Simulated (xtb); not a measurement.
xtb input (GFN-FF):

```bash
xtb mol.xyz --gfnff --opt tight --chrg 0 --uhf 0
```
mol.xyz:
```
6

B      0.00046236     0.01056595     0.81325036
B     -0.00046236    -0.01056595    -0.81325036
H      1.01413362     0.01099510     1.44912932
H     -1.01248534     0.02667211     1.45007783
H      0.00700754     0.99439047    -1.46277208
H     -0.00865582    -1.03205767    -1.43643507
```

Output:

```
           -------------------------------------------------
          |                Calculation Setup                |
           -------------------------------------------------

          ==================== Thresholds ====================
          CN  :   150.00000
          rep :   500.00000
          disp:  2500.00000
          HB1 :   250.00000
          HB2 :   450.00000

          Pauling EN used:
          Z : 1  EN :  2.20
          Z : 5  EN :  2.04
          electric field strengths (au): 0.000

           -------------------------------------------------
          |           Force Field Initialization            |
           -------------------------------------------------

          distances ...
          ----------------------------------------
          generating topology and atomic info file ...
          pair mat ...
          computing topology distances matrix with Floyd-Warshall algo ...
          making topology EEQ charges ...
          #fragments for EEQ constrain: 1
          ----------------------------------------
          generating topology and atomic info file ...
          pair mat ...
          computing topology distances matrix with Floyd-Warshall algo ...
          making topology EEQ charges ...
          #fragments for EEQ constrain: 1
          rings ...
          # BATM   8
          # H in HB   4
          doing iterative Hueckel for 1 subsystem(s) ...

  atom   neighbors  erfCN metchar sp-hybrid imet pi  qest     coordinates
    1  B       3    2.73   0.04         2    0    0  -0.065    0.000874    0.019967    1.536820
    2  B       3    2.73   0.04         2    0    0  -0.065   -0.000874   -0.019967   -1.536820
    3  H       1    0.95   0.02         0    0    0   0.032    1.916435    0.020778    2.738458
    4  H       1    0.95   0.02         0    0    0   0.032   -1.913320    0.050403    2.740250
    5  H       1    0.95   0.02         0    0    0   0.032    0.013242    1.879126   -2.764239
    6  H       1    0.95   0.02         0    0    0   0.032   -0.016357   -1.950306   -2.714469

          #atoms :   6
          #bonds :   5
          #angl  :   6
          #tors  :   4
          #nmol  :   1
          #optfrag :   1
           -------------------------------------------------
          |                   G F N - F F                   |
          |          A general generic force-field          |
          |                  Version 1.0.3                  |
           -------------------------------------------------
          Number of HB bonds (bound hydrogen)     0
          Number of HB bonds (unbound hydrogen)   0
          Number of XB bonds                      0
[...]
 total RMSD          :         0.0656492 a0        0.0347 Å
 total power (kW/mol):        -0.7752500 (step)-2905.2303 (real)
------------------------------------------------------------------------

 ANCopt (total)                0 d,  0 h,  0 min,  0.002 sec
 optimizer setup                ...        0 min,  0.000 sec (  8.961%)
 model hessian                  ...        0 min,  0.000 sec ( 21.078%)
 ANC generation                 ...        0 min,  0.000 sec ( 13.099%)
 coordinate transformation      ...        0 min,  0.000 sec (  2.100%)
 single point calculation       ...        0 min,  0.000 sec ( 18.821%)
 optimization log               ...        0 min,  0.000 sec ( 11.223%)
 hessian update                 ...        0 min,  0.000 sec (  0.698%)
 rational function              ...        0 min,  0.000 sec ( 14.163%)

================
 final structure:
================
6
 xtb: 6.7.1 (edcfbbe)
B            0.00045721353434        0.01044843862434        0.80420547111453
B           -0.00045722291561       -0.01044843870534       -0.80420595296710
H            0.98964242428711        0.01073994120691        1.41493115615324
H           -0.98803303955025        0.02603834639656        1.41585676291847
H            0.00683785830351        0.97036570299067       -1.42824420672817
H           -0.00844723365910       -1.00714398051313       -1.40254323049098

 Bond Distances (Angstroems)
 ---------------------------
B1-B2=1.6085         B1-H3=1.1625         B1-H4=1.1625         B2-B1=1.6085         B2-H5=1.1625         B2-H6=1.1625
H3-B1=1.1625         H4-B1=1.1625         H5-B2=1.1625         H6-B2=1.1625
 B  H  Rav=1.1625 sigma=0.0000  Rmin=1.1625  Rmax=1.1625     4
 B  B  Rav=1.6085 sigma=0.0000  Rmin=1.6085  Rmax=1.6085     1

 selected bond angles (degree)
 --------------------
H3-B1-B2=121.72                H4-B1-B2=121.72                H4-B1-H3=116.56                H5-B2-B1=121.72
H6-B2-B1=121.72                H6-B2-H5=116.56

 selected dihedral angles (degree)
 ---------------------------------
H5-B2-B1-H3=270.00            H5-B2-B1-H4= 90.00            H6-B2-B1-H3= 90.00            H6-B2-B1-H4=270.00
           -------------------------------------------------
          |                Final Singlepoint                |
           -------------------------------------------------
         :::::::::::::::::::::::::::::::::::::::::::::::::::::
         ::                     SUMMARY                     ::
         :::::::::::::::::::::::::::::::::::::::::::::::::::::
         :: total energy              -0.526851945510 Eh    ::
         :: gradient norm              0.000202302818 Eh/a0 ::
         ::.................................................::
         :: bond energy               -0.539798185601 Eh    ::
         :: angle energy               0.000388614891 Eh    ::
         :: torsion energy             0.000151895955 Eh    ::
         :: repulsion energy           0.015275000076 Eh    ::
         :: electrostat energy        -0.001708238325 Eh    ::
         :: dispersion energy         -0.001161052918 Eh    ::
         :: HB energy                  0.000000000000 Eh    ::
         :: XB energy                  0.000000000000 Eh    ::
         :: bonded atm energy          0.000000020413 Eh    ::
         :: external energy            0.000000000000 Eh    ::
         :: add. restraining           0.000000000000 Eh    ::
         :: total charge              -0.000000000000 e     ::
         :::::::::::::::::::::::::::::::::::::::::::::::::::::

           -------------------------------------------------
          |                Property Printout                |
           -------------------------------------------------

molecular dipole:
                 x           y           z       tot (Debye)
 q only:        0.000       0.000       0.000       0.000
           -------------------------------------------------
          |                Geometry Summary                 |
           -------------------------------------------------

      molecular mass/u    :       25.6538191
   center of mass at/Å    :       -0.0000000       0.0000000      -0.0000002
  moments of inertia/u·Å² :        0.3942497E+01   0.2403597E+02   0.2403597E+02
rotational constants/cm⁻¹ :        0.4275877E+01   0.7013502E+00   0.7013501E+00

 * 5 selected distances

     #   Z          #   Z                                           value/Å
     1   5 B        2   5 B                                       1.6085476 (max)
     1   5 B        3   1 H                                       1.1625290
     1   5 B        4   1 H                                       1.1625290 (min)
     2   5 B        5   1 H                                       1.1625290
     2   5 B        6   1 H                                       1.1625290

 * 2 distinct bonds (by element types)

   Z      Z             #   av. dist./Å        max./Å        min./Å
   1 H    5 B           4     1.1625290     1.1625290     1.1625290
   5 B    5 B           1     1.6085476     1.6085476     1.6085476

optimized geometry written to: xtbopt.xyz

           -------------------------------------------------
          | TOTAL ENERGY               -0.526851945510 Eh   |
          | GRADIENT NORM               0.000202302818 Eh/α |
           -------------------------------------------------
########################################################################
Note: The following floating-point exceptions are signalling: IEEE_UNDERFLOW_FLAG IEEE_DENORMAL
normal termination of xtb
[WARNING] Runtime exception occurred
-1- gfnff_setup: Could not read topology file.
########################################################################

------------------------------------------------------------------------
------------------------------------------------------------------------
 total:
 SCF:
 ANC optimizer:
```
